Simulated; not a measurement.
Ideal-gas functions of `F[CH](Cl)[GaH][Cl]` at 298.15 K and 1 bar, from a frequency run at PBE0-D4/def2-TZVP.

Molar mass 173.65 g/mol, point group C1 (symmetry number 1), electronic degeneracy 1, moments of inertia 161.634, 421.825, 459.415 u Å². Harmonic wavenumbers (cm⁻¹, unscaled): 41, 89, 97, 272, 386, 421, 451, 573, 609, 703, 1106, 1167, 1333, 2037, 3110.

Use S(trans) = R[1.5 ln M + 2.5 ln T − 1.1517]; rotational temperatures θ = 24.2544 K / I; S(rot) = R[ln(√π/σ · √(T³/θAθBθC)) + 1.5]; for each mode x = 1.438777 ν̃/T, S = R[x/(eˣ − 1) − ln(1 − e⁻ˣ)] and H = RT x/(eˣ − 1); 1 cm⁻¹ = 0.0119627 kJ/mol; R = 8.31446 J/(mol·K).

Q: By hand: the entropy, in J/(mol·K).

A: Translation 173.2. Rotation: θ = 0.1501, 0.0575, 0.0528 K, giving 120.3. Vibration, mode by mode: 21.80, 15.41, 14.70, 6.63, 4.25, 3.72, 3.32, 2.09, 1.82, 1.27, 0.25, 0.20, 0.10, 0.00, 0.00, in all 75.5. Electronic 0.0. Sum 369.0 J/(mol·K).

Q: By hand: H − E and G − E in kJ/mol, counted from the electronic energy.

A: Zero-point energy ½ × 12395 × 0.0119627 = 74.1; thermal vibration 11.0; translation, rotation and pV give 4 RT = 9.9. H − E = 95.0 kJ/mol, and G − E = 95.0 − 298.15 × 369.0/1000 = -15.0 kJ/mol.

Vibration gives 20 % of the entropy, 51.9 J/(mol·K) of it from the modes under 150 cm⁻¹: soft modes count most, and the harmonic formula is weakest for them. The sum counts one conformer and one mirror image; others add a mixing term.

Wall-clock times of runs on this molecule (7 atoms): PBE0-D4/def2-TZVP relaxation, 17 s; PBE0-D4/def2-TZVP vibrational analysis, 43 s. They ran on 4 threads of AMD EPYC 9R45. The hosts were shared, and the program was a development build.
